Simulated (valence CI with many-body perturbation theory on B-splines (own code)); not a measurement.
# Og112+: E2, M1, M2 decay

Level of theory: valence CI with perturbative core correlation (CI+MBPT): four valence electrons over a frozen Dirac-Fock core [He], a basis of 11 s, 11 p, 10 d, 8 f, 5 g, 2 h functions for each j, with the one-electron correlation potential Σ1 (screened to all orders), the two-electron term Σ2, the three-electron term Σ3, Breit, model QED; selected single and double excitations, second order for the rest, scaled by the run's own slope (own B-spline code, finite nucleus).

The last digits are not significant, and no measured levels were compared; by estimate large intervals hold to a few tenths of a per cent, small ones and those within an open d or f shell to about a per cent. Among the levels kept, up to 1500 cm⁻¹ of a level comes from second order outside the variational space, and about a tenth of that is noise between levels of different J, which matters for small intervals. The start configuration was taken from a lighter ion of the sequence.

Lines 1 to 28 of 28 in falling wavelength, among levels below 3621.7 Ry, chosen from the decays that carry over 1 % of a level's rate. Wavelengths and rates use the calculated energies. Electric multipoles are in the length gauge, E1 and E2 with the static RPA response of the core. S is in atomic units (e²a₀⁴ for E2 and M2, e²a₀⁶ for E3), for M1 in squared Bohr magnetons. Weak lines are less certain than strong ones. Lines between different terms over intervals too small for the method are left out, as are lines whose strength nearly cancels.

Levels are named by their leading jj configuration (3d3/2^4 stands for four electrons in 3d with j = 3/2), which in mixed levels can hold well under half, so a name can repeat and another be missing. Letters in brackets count levels of one name in rising energy.

```csv
λ vac (Å),Upper,Lower,Type,A (s⁻¹),S (a.u.)
0.8128,(2s^2 2p1/2 2p3/2) J=1,(2s^2 2p1/2^2) J=0,M1,1.67e+13,9.97e-01
0.8126,(2s^2 2p1/2 2p3/2) J=2,(2s^2 2p1/2^2) J=0,E2,8.06e+11,1.28e-06
0.8125,(2s 2p1/2 2p3/2^2) J=2 [a],(2s 2p1/2^2 2p3/2) J=2,M1,1.96e+13,1.95e+00
0.8030,(2s^2 2p3/2^2) J=2,(2s^2 2p1/2 2p3/2) J=2,M1,1.27e+13,1.22e+00
0.8030,(2s^2 2p3/2^2) J=2,(2s^2 2p1/2 2p3/2) J=2,E2,1.46e+12,2.18e-06
0.8027,(2s^2 2p3/2^2) J=2,(2s^2 2p1/2 2p3/2) J=1,M1,1.26e+13,1.21e+00
0.7961,(2s^2 2p3/2^2) J=0,(2s^2 2p1/2 2p3/2) J=2,E2,2.16e+12,6.16e-07
0.7959,(2s^2 2p3/2^2) J=0,(2s^2 2p1/2 2p3/2) J=1,M1,2.59e+13,4.83e-01
0.7943,(2s 2p3/2^3) J=2,(2s 2p1/2 2p3/2^2) J=2 [a],M1,2.04e+13,1.90e+00
0.7903,(2s 2p1/2^2 2p3/2) J=2,(2s^2 2p1/2^2) J=0,M2,2.45e+11,3.37e-07
0.5981,(2s 2p1/2^2 3p1/2) J=0,(2s 2p1/2^2 2p3/2) J=1,M1,9.12e+12,7.24e-02
0.5935,(2s^2 2p1/2 3p1/2) J=1,(2s^2 2p1/2 2p3/2) J=2,E2,1.70e+13,3.36e-06
0.5935,(2s^2 2p1/2 3p1/2) J=1,(2s^2 2p1/2 2p3/2) J=2,M1,7.79e+12,1.81e-01
0.5934,(2s^2 2p1/2 3p1/2) J=1,(2s^2 2p1/2 2p3/2) J=1,E2,1.70e+13,3.35e-06
0.5934,(2s^2 2p1/2 3p1/2) J=1,(2s^2 2p1/2 2p3/2) J=1,M1,1.57e+12,3.64e-02
0.5929,(2s 2p1/2^2 3p1/2) J=0,(2s 2p1/2^2 2p3/2) J=2,E2,3.41e+13,2.23e-06
0.5894,(2s^2 2p1/2 3p1/2) J=0,(2s^2 2p1/2 2p3/2) J=2,E2,3.31e+13,2.10e-06
0.5893,(2s^2 2p1/2 3p1/2) J=0,(2s^2 2p1/2 2p3/2) J=1,M1,8.75e+12,6.64e-02
0.4911,(2s 2p1/2^2 3p3/2) J=2,(2s 2p1/2^2 2p3/2) J=1,E2,7.35e+12,9.37e-07
0.4875,(2s 2p1/2^2 3p3/2) J=2,(2s 2p1/2^2 2p3/2) J=2,E2,1.76e+13,2.17e-06
0.4872,(2s^2 2p1/2 3p3/2) J=2,(2s^2 2p1/2 2p3/2) J=2,E2,1.76e+13,2.16e-06
0.4871,(2s^2 2p1/2 3p3/2) J=2,(2s^2 2p1/2 2p3/2) J=1,E2,7.61e+12,9.31e-07
0.4871,(2s^2 2p1/2 3p3/2) J=1,(2s^2 2p1/2 2p3/2) J=2,E2,1.26e+13,9.26e-07
0.4870,(2s^2 2p1/2 3p3/2) J=1,(2s^2 2p1/2 2p3/2) J=1,E2,1.27e+13,9.33e-07
0.3046,(2s^2 2p1/2 3p3/2) J=2,(2s^2 2p1/2^2) J=0,E2,2.42e+13,2.83e-07
0.3045,(2s^2 2p1/2 3p3/2) J=1,(2s^2 2p1/2^2) J=0,M1,1.07e+13,3.37e-02
0.3007,(2s 2p1/2^2 3d3/2) J=2,(2s^2 2p1/2^2) J=0,E2,2.53e+14,2.77e-06
0.2945,(2s 2p1/2^2 3d5/2) J=2,(2s^2 2p1/2^2) J=0,E2,3.96e+14,3.92e-06
```

Run time: the calculation behind this needed 2.2 min (wall time) on one thread of Arm Neoverse V2. The host was shared, so the time is rough.
